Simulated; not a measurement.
The gradient vanishes at this geometry of I2Sb (charge +1), reached from a start meant as [SbI2]+ (point group Cs).

```xyz
3

Sb    -0.7408     1.5635    -1.6490
I      0.7186     0.4536     0.1714
I      0.0222    -2.0170     1.4775
```
Charge +1, spin multiplicity 1.

Question: A frequency calculation with PBE/def2-TZVP with def2 ECPs, restricted follows. What does it show?

Answer: Minimum. Modes (cm⁻¹): 51, 137, 236. Another start of this set ends 209.4 kJ/mol lower at this level (the intended structure, SMILES [I][Sb+][I]; C2v).
